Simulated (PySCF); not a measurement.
Compound: furfural, C5H4O2.
Z-matrix (Å and degrees, PBE0-D3(BJ)/def2-SVP geometry), rows numbered from 1:
```
O 
C   1  1.2075
C   2  1.4565  1  123.75
C   3  1.3731  2  132.28  1     0.40
C   4  1.4196  3  106.11  2   179.63
C   5  1.3701  4  105.75  3     0.07
O   6  1.3378  5  110.83  4    -0.04
H   2  1.1190  1  122.38  3   179.99
H   4  1.0875  3  125.23  2    -0.32
H   5  1.0877  4  127.78  3  -179.95
H   6  1.0875  5  132.80  4   179.94
```

Computed, not measured: PBE0-D3(BJ)/def2-SVP geometry optimisation, gas phase in PySCF 2.14.0.

Masses are those of the commonest isotopes; rigid-rotor values at the optimised geometry. The values belong to one conformer with, in the numbering `[O:1]=[CH:2][c:3]1[cH:4][cH:5][cH:6][o:7]1`, O1–C2–C3–C4 0°.

Give the principal moments of inertia and the rotational constants in GHz.

Ia = 61.31, Ib = 245.74, Ic = 307.04 u·Å²; 505379 MHz·u·Å²/I gives 8243, 2057 and 1646 MHz, that is A = 8.2433, B = 2.0566, C = 1.6460 GHz.

What kind of rotor is it?

An asymmetric top. Ray's parameter κ = (2B − A − C)/(A − C) = -0.876; −1 is the prolate and +1 the oblate limit.

What does the inertial defect say?

Planar: Δ = Ic − Ia − Ib = 0.00 u·Å². For a rigid frame Δ = −2 Σ m c², so it vanishes when all atoms lie in the ab plane; here none is more than 0.01 Å from it.

Give the coordinates in the principal-axis frame, origin at the centre of mass.

The sense of each axis is arbitrary; atoms in the order of the calculation.
```json
{"atom": "O1", "mass (u)": "15.995", "a (Å)": "-2.551", "b (Å)": "0.326", "c (Å)": "0.000"}
{"atom": "C2", "mass (u)": "12.000", "a (Å)": "-1.642", "b (Å)": "-0.469", "c (Å)": "0.002"}
{"atom": "C3", "mass (u)": "12.000", "a (Å)": "-0.236", "b (Å)": "-0.089", "c (Å)": "-0.002"}
{"atom": "C4", "mass (u)": "12.000", "a (Å)": "0.391", "b (Å)": "1.133", "c (Å)": "-0.001"}
{"atom": "C5", "mass (u)": "12.000", "a (Å)": "1.784", "b (Å)": "0.860", "c (Å)": "0.002"}
{"atom": "C6", "mass (u)": "12.000", "a (Å)": "1.896", "b (Å)": "-0.505", "c (Å)": "0.001"}
{"atom": "O7", "mass (u)": "15.995", "a (Å)": "0.689", "b (Å)": "-1.082", "c (Å)": "-0.002"}
{"atom": "H8", "mass (u)": "1.008", "a (Å)": "-1.813", "b (Å)": "-1.574", "c (Å)": "0.007"}
{"atom": "H9", "mass (u)": "1.008", "a (Å)": "-0.112", "b (Å)": "2.096", "c (Å)": "-0.002"}
{"atom": "H10", "mass (u)": "1.008", "a (Å)": "2.603", "b (Å)": "1.576", "c (Å)": "0.004"}
{"atom": "H11", "mass (u)": "1.008", "a (Å)": "2.752", "b (Å)": "-1.177", "c (Å)": "0.002"}
```

List the rotational levels J(Ka,Kc) to J = 5 (cm⁻¹).

Above 0(0,0):
J = 1: 1(0,1) 0.1235, 1(1,1) 0.3299, 1(1,0) 0.3436
J = 2: 2(0,2) 0.3699, 2(1,2) 0.5632, 2(1,1) 0.6043, 2(2,1) 1.2234, 2(2,0) 1.2240
J = 3: 3(0,3) 0.7377, 3(1,3) 0.9127, 3(1,2) 0.9949, 3(2,2) 1.5939, 3(2,1) 1.5972, 3(3,1) 2.6604, 3(3,0) 2.6604
J = 4: 4(0,4) 1.2252, 4(1,4) 1.3781, 4(1,3) 1.5149, 4(2,3) 2.0874, 4(2,2) 2.0972, 4(3,2) 3.1556, 4(3,1) 3.1558, 4(4,1) 4.6470, 4(4,0) 4.6470
J = 5: 5(0,5) 1.8300, 5(1,5) 1.9587, 5(1,4) 2.1636, 5(2,4) 2.7034, 5(2,3) 2.7260, 5(3,3) 3.7752, 5(3,2) 3.7758, 5(4,2) 5.2660, 5(4,1) 5.2660, 5(5,1) 7.1835, 5(5,0) 7.1835
Those of J = 1 are B + C, A + C and A + B.

Predict some low-J microwave lines.

The dipole components are |μa| = 3.42 D, |μb| = 0.41 D, |μc| = 0.00 D; the mirror of this Cs structure is the ab plane, so μc vanishes by symmetry (the 0.01 D computed is a residue) and there are no c-type lines. Intensities carry the squares of the components, which stand as 1.00 : 0.01 (a : b). Some lines, for components of 0.1 D or more:

```json
{"type": "a", "branch": "Q", "J(Ka,Kc)": "1(1,0) ← 1(1,1)", "MHz": "411", "lower level (cm⁻¹)": "0.330"}
{"type": "b", "branch": "R", "J(Ka,Kc)": "2(0,2) ← 1(1,1)", "MHz": "1199", "lower level (cm⁻¹)": "0.330"}
{"type": "a", "branch": "Q", "J(Ka,Kc)": "2(1,1) ← 2(1,2)", "MHz": "1232", "lower level (cm⁻¹)": "0.563"}
{"type": "a", "branch": "Q", "J(Ka,Kc)": "3(1,2) ← 3(1,3)", "MHz": "2463", "lower level (cm⁻¹)": "0.913"}
{"type": "a", "branch": "R", "J(Ka,Kc)": "1(0,1) ← 0(0,0)", "MHz": "3703", "lower level (cm⁻¹)": "0.000"}
{"type": "b", "branch": "R", "J(Ka,Kc)": "3(0,3) ← 2(1,2)", "MHz": "5233", "lower level (cm⁻¹)": "0.563"}
{"type": "b", "branch": "Q", "J(Ka,Kc)": "1(1,0) ← 1(0,1)", "MHz": "6597", "lower level (cm⁻¹)": "0.124"}
{"type": "b", "branch": "Q", "J(Ka,Kc)": "2(1,1) ← 2(0,2)", "MHz": "7028", "lower level (cm⁻¹)": "0.370"}
{"type": "a", "branch": "R", "J(Ka,Kc)": "2(1,1) ← 1(1,0)", "MHz": "7816", "lower level (cm⁻¹)": "0.344"}
{"type": "b", "branch": "R", "J(Ka,Kc)": "1(1,1) ← 0(0,0)", "MHz": "9889", "lower level (cm⁻¹)": "0.000"}
{"type": "a", "branch": "R", "J(Ka,Kc)": "3(1,3) ← 2(1,2)", "MHz": "10480", "lower level (cm⁻¹)": "0.563"}
{"type": "a", "branch": "R", "J(Ka,Kc)": "3(0,3) ← 2(0,2)", "MHz": "11029", "lower level (cm⁻¹)": "0.370"}
{"type": "a", "branch": "R", "J(Ka,Kc)": "3(2,2) ← 2(2,1)", "MHz": "11108", "lower level (cm⁻¹)": "1.223"}
{"type": "a", "branch": "R", "J(Ka,Kc)": "3(1,2) ← 2(1,1)", "MHz": "11711", "lower level (cm⁻¹)": "0.604"}
{"type": "b", "branch": "R", "J(Ka,Kc)": "2(1,2) ← 1(0,1)", "MHz": "13181", "lower level (cm⁻¹)": "0.124"}
{"type": "b", "branch": "R", "J(Ka,Kc)": "3(1,3) ← 2(0,2)", "MHz": "16275", "lower level (cm⁻¹)": "0.370"}
{"type": "b", "branch": "Q", "J(Ka,Kc)": "3(2,1) ← 3(1,2)", "MHz": "18055", "lower level (cm⁻¹)": "0.995"}
{"type": "b", "branch": "Q", "J(Ka,Kc)": "2(2,0) ← 2(1,1)", "MHz": "18580", "lower level (cm⁻¹)": "0.604"}
{"type": "b", "branch": "Q", "J(Ka,Kc)": "2(2,1) ← 2(1,2)", "MHz": "19792", "lower level (cm⁻¹)": "0.563"}
{"type": "b", "branch": "Q", "J(Ka,Kc)": "3(2,2) ← 3(1,3)", "MHz": "20420", "lower level (cm⁻¹)": "0.913"}
{"type": "b", "branch": "R", "J(Ka,Kc)": "2(2,1) ← 1(1,0)", "MHz": "26376", "lower level (cm⁻¹)": "0.344"}
{"type": "b", "branch": "R", "J(Ka,Kc)": "2(2,0) ← 1(1,1)", "MHz": "26806", "lower level (cm⁻¹)": "0.330"}
{"type": "b", "branch": "R", "J(Ka,Kc)": "3(2,1) ← 2(1,2)", "MHz": "30998", "lower level (cm⁻¹)": "0.563"}
{"type": "b", "branch": "Q", "J(Ka,Kc)": "3(3,0) ← 3(2,1)", "MHz": "31874", "lower level (cm⁻¹)": "1.597"}
{"type": "b", "branch": "Q", "J(Ka,Kc)": "3(3,1) ← 3(2,2)", "MHz": "31972", "lower level (cm⁻¹)": "1.594"}
{"type": "b", "branch": "R", "J(Ka,Kc)": "3(3,1) ← 2(2,0)", "MHz": "43060", "lower level (cm⁻¹)": "1.224"}
{"type": "b", "branch": "R", "J(Ka,Kc)": "3(3,0) ← 2(2,1)", "MHz": "43080", "lower level (cm⁻¹)": "1.223"}
```

Stationary, but not proved a minimum. Constants of a rigid frame at the computed geometry: no zero-point averaging, no centrifugal distortion.

Timing: the PBE0-D3(BJ)/def2-SVP geometry optimisation behind this (11 atoms in its input) took 33 s of wall time on one thread (processor not recorded).
